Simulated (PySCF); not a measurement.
## Static response to an electric field

Species: 4-fluorophenylboronic acid, C₆H₆BFO₂.
Geometry (PBE0-D3(BJ)/def2-SVP, Å), atoms numbered from 1 in this order:
```xyz
16
C6H6BFO2 angstrom
O     -2.457    1.255   -0.287
B     -1.857    0.053   -0.040
O     -2.541   -1.106    0.191
C     -0.295   -0.001   -0.017
C      0.383   -1.201    0.247
C      1.773   -1.261    0.271
C      2.494   -0.098    0.025
F      3.826   -0.144    0.045
C      1.863    1.112   -0.242
C      0.471    1.149   -0.260
H     -3.418    1.245   -0.294
H     -3.499   -1.036    0.171
H     -0.197   -2.107    0.438
H      2.310   -2.189    0.476
H      2.468    2.001   -0.429
H     -0.038    2.093   -0.467
```

Level: wB97X-D/def2-SVPD (PySCF), static field, nuclei fixed, core orbitals frozen in the response. The polarisability tensor in these axes (au):

```
x   119.47  -0.77   0.64
y    -0.77  93.71  -8.34
z     0.64  -8.34  56.59
```

Task: What are the eigenvalues, a third of the trace, and Δα (Δα² = ½Σ(αi − αj)² over the three pairs)?

Result: Principal values 54.80, 95.46 and 119.51 au; mean 89.92 au = 13.33 Å³ = 14.83 × 10⁻⁴⁰ C²·m²/J; Δα = 56.65 au (63 % of the mean).

Task: What is the dipole moment, and where does it point?

Result: (-3.80, 0.12, -0.05) D, 3.80 D in size, pointing from the negative to the positive side. Measured along this direction, the outermost atoms are F8 at the negative end and H12 and H11 at the positive end.

Task: What are the principal values of the traceless quadrupole moment, Θ = ½Σq(3rr − r²1), about the centre of nuclear charge?

Result: -10.55, -3.21, 13.76 D·Å. The values depend on the origin, since the dipole doesn't vanish. The electronic extent ⟨r²⟩ about the same centre is 1676 bohr², a root-mean-square distance of 2.55 Å for the 72 electrons.

Task: What depolarisation ratio follows for Rayleigh scattering of linearly polarised light, taking the static tensor?

Result: ρ = 3Δα²/(45ᾱ² + 4Δα²) = 9627.6/(363875 + 12836.8) = 0.0256.

Task: What would n − 1 = 2πNα be for an ideal gas of these molecules at 400 K and 1 atm, electronic part alone?

Result: N = p/kT = 1.8347 × 10¹⁹ cm⁻³, so n − 1 = 2π × N × 13.33 × 10⁻²⁴ cm³ = 1536 × 10⁻⁶ at long wavelengths, for an ideal gas.

The structure is a single PBE0-D3(BJ)/def2-SVP conformer in the gas phase; no vibrational or solvent corrections.

Time and hardware: the TDDFT wB97X-D/def2-SVPD run behind this (16 atoms in its input) took 59 s of wall time on one thread of Arm Neoverse V2, with a peak memory of 1.2 GiB. The host was shared, so the time is rough.
